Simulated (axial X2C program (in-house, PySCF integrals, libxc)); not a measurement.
Testing model relations on RgH

A bond curve at the CCSD(T) level, 2c, was computed with an in-house relativistic program for diatomic molecules (basis Rg dyall-cv3z [14s16p12d8f4g], H dyall-v3z [6s2p1d] (cores contracted in-house)) for the state Ω = 0 (closed shell). Its fit gives Re = 1.5248 Å, ωe = 2685.8 cm⁻¹, ωexe = 50.6 cm⁻¹ and αe = 1.971e-01 cm⁻¹; the masses are 282.0000 and 1.0078 u. Two-component means X2C with spin–orbit coupling and atomic mean-field Coulomb and Gaunt terms.

Correlated methods: 12 electrons correlated (number of frozen shells: Rg 6 s, 5 p, 3 d, 2 f; H none), 246 virtual spin orbitals or spinors in MP2, 90 natural virtuals in coupled cluster.

Q: Find the reduced mass, Be and the force constant.

A: From the CCSD(T) values: μ = 1.0042 u. Be = 16.8576/(μ Re²) = 7.22 cm⁻¹. k = 5.8918×10⁻⁷ μ ωe² = 4.27 mdyn/Å.

Q: A Morse curve ties αe to the other constants (Pekeris). How well does that hold?

A: αe(Morse) = 6Be²/ωe × (√(ωexe/Be) − 1) = 1.918e-01 cm⁻¹; the CCSD(T) curve gives 1.971e-01 cm⁻¹, a ratio of 0.97.

Q: Estimate the centrifugal constant by the Kratzer relation.

A: D = 4Be³/ωe² = 2.09e-04 cm⁻¹.

Q: Where do the fundamental and the first overtone lie?

A: ν(1←0) = ωe − 2ωexe = 2584.6 cm⁻¹; ν(2←0) = 2ωe − 6ωexe = 5068.0 cm⁻¹.

Q: Estimate De from a Morse curve and compare with the computed well depth of 2.886 eV to Rg + H.

A: De(Morse) = ωe²/(4ωexe) = 4.419 eV against 2.886 eV computed, a ratio of 1.53. The extrapolation overshoots: the well softens faster than a Morse curve, or the lowest atomic limit lies below the one to which the curve heads.

Occupations by symmetry block were frozen at the best pattern of an incomplete PBE0 search. Dissociation energies refer to the lowest single-determinant-based atoms at the same level and basis. CCSD and (T) use frozen natural virtuals with an MP2 correction for the truncation; (T) itself is uncorrected, so its De runs slightly low.

Time and hardware: a run of the calculation behind this (2 atoms in its input) took 53 s of wall time on one thread of Intel Xeon at 2.3 GHz. The host was shared with other jobs, which can slow a run.
